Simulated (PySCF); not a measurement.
Cl₄F₂In₂, neutral, multiplicity 1. Atoms are numbered in the order given.

```xyz
8

In     0.0000     0.0000     1.6729
In     0.0000     0.0000    -1.6729
F     -1.2940     0.0000     0.0000
Cl     0.0000     2.0984     2.6384
Cl     0.0000    -2.0984     2.6384
F      1.2940     0.0000     0.0000
Cl     0.0000     2.0984    -2.6384
Cl     0.0000    -2.0984    -2.6384
```

Geometry: PBE0-D3(BJ)/def2-SVP. The isomer is the one that the SMILES or the coordinates give; other isomers of the formula were not compared. The def2 effective core potentials stand for the cores of In; spin–orbit coupling is left out.

Computed with PySCF with PBE0-D3(BJ)/def2-SVP.

Frequencies are harmonic and unscaled.

Computed harmonic wavenumbers and intensities:
```tsv
mode	ν (cm⁻¹)	IR (km/mol)	moving atoms (share of kinetic energy)
1	23	0.3	Cl 89 %, F 9 %
2	37	0.0	Cl 100 %
3	63	0.0	Cl 61 %, In 39 %
4	68	0.0	Cl 97 %
5	80	25.5	Cl 73 %, In 24 %
6	86	13.9	Cl 65 %, In 28 %
7	92	0.0	In 57 %, Cl 41 %
8	127	0.0	F 91 %, Cl 9 %
9	171	0.0	In 77 %, Cl 16 %
10	192	37.5	F 82 %, Cl 10 %
11	360	27.0	Cl 92 %
12	367	0.0	Cl 86 %, In 9 %
13	385	0.0	F 94 %
14	388	59.6	F 84 %, In 16 %
15	418	0.0	Cl 67 %, In 33 %
16	422	113.6	Cl 65 %, In 34 %
17	450	0.0	F 87 %, In 12 %
18	456	281.5	F 87 %, In 13 %
```
